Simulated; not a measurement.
Results of a calculation; reference values are marked as such.
Problem. These are the eigenvalues of the occupied orbitals of an atom or ion with whole-number occupations (hartree). Code: a radial shooting solver on a logarithmic mesh with Libxc functionals. Model: scalar-relativistic Kohn-Sham, PBE, spin-polarised, spherical densities, finite nucleus; Fermi nuclear charge, rms radius of each element as measured or else 0.836 A^(1/3) + 0.57 fm.

orbital  eigenvalue
1s up     -4805.573
1s down   -4805.329
2s up     -1145.658
2s down   -1145.387
2p up     -998.9140
2p down   -998.6615
3s up     -470.9992

Which element is it, and in what charge state? The configuration may be excited. Open shells, if any, are filled with parallel spins first.

Solution. Z = 94, plutonium, charge +83: Pu83+ in [Ne] 3s1. The list shows which subshells hold electrons but not how many an open one holds; the 1s level, -4805.6 hartree, gives Z - s = 98.0 by -(Z - s)^2/2, which with screening and relativity narrows Z to a few neighbours, and the depths of the outer levels then fix element, charge and occupations together.

Time and hardware: the run behind this took 0.09 s on one thread (processor not recorded).
